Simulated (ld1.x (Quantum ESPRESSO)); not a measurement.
**Building the PAW potential for Lr (Z = 103) (BLYP, scalar-relativistic).**

The input file (ld1.x (Quantum ESPRESSO) 7.5):

```
&input
   title='Lr', zed=103., rel=1, dft='BLYP', iswitch=3,
   config='[Rn] 5f14 6d0 7s2 7p1',
   nld=4, rlderiv=4.30, eminld=-7.0, emaxld=5.0, deld=0.02
 /
 &inputp
   pseudotype=3, lpaw=.true., tm=.true., lloc=-2, rcloc=2.00,
   nlcc=.true., rcore=0.70,
   which_augfun='BESSEL', rmatch_augfun=0.55,
   file_pseudopw='Lr.UPF', file_wfcaegen='ae.wfc', file_wfcncgen='nc.wfc', file_beta='beta', file_chi='chi', file_wfcusgen='us.wfc'
 /
8
6S  1  0   2.00   0.00  1.50  1.65  0.0
7S  2  0   2.00   0.00  1.50  1.65  0.0
6P  2  1   6.00   0.00  0.60  0.70  0.0
7P  3  1   1.00   0.00  0.60  0.70  0.0
6D  3  2   0.00   0.00  2.85  3.95  0.0
6D  3  2   0.00   0.15  2.85  3.95  0.0
5F  4  3  14.00   0.00  1.20  1.30  0.0
5F  4  3   0.00   1.90  1.20  1.30  0.0
 &test
   configts(1)='5f14 6s2 6p6 6d0 7s2 7p1'
 /
```

Command:

```bash
ld1.x < Lr.in > Lr.out
```

Resulting log (shortened: banner, matrices, multipoles, cross overlaps and the repeated all-electron block are left out):

```
[... start of the log left out ...]

     ------------------- End of pseudopotential generation -------------------

     Computing logarithmic derivative in   4.30183

       Warning: n=2, l=1 expected 0 nodes, found 1
       Setting wfc to zero for this iteration
       (This warning will only be printed once per wavefunction)

       Zero norm: self consistency problem; state:  3 (l=  1, j=0.0)

       Warning: n=3, l=1 expected 1 nodes, found 2
       Setting wfc to zero for this iteration
       (This warning will only be printed once per wavefunction)

       Zero norm: self consistency problem; state:  6 (l=  1, j=0.0)

       Warning: n=4, l=3 expected 0 nodes, found 1
       Setting wfc to zero for this iteration
       (This warning will only be printed once per wavefunction)

       Zero norm: self consistency problem; state:  1 (l=  3, j=0.0)

       Warning: n=1, l=0 expected 0 nodes, found 1
       Setting wfc to zero for this iteration
       (This warning will only be printed once per wavefunction)

       Zero norm: self consistency problem; state:  3 (l=  1, j=0.0)
       Zero norm: self consistency problem; state:  6 (l=  1, j=0.0)

 %%%%%%%%%%%%%%%%%%%%%%%%%%%%%%%%%%%%%%%%%%%%%%%%%%%%%%%%%%%%%%%%%%%%%%%%%%%%%%
     Error in routine new_paw_hamiltonian (1):
     negative rho
 %%%%%%%%%%%%%%%%%%%%%%%%%%%%%%%%%%%%%%%%%%%%%%%%%%%%%%%%%%%%%%%%%%%%%%%%%%%%%%

     stopping ...
```

The run stopped because the pseudo-density turned negative during the self-consistent test, most likely because a state had been found with a wrong node count and its wave set to zero before.

The run took about 0.73 s on one core of a shared server CPU.
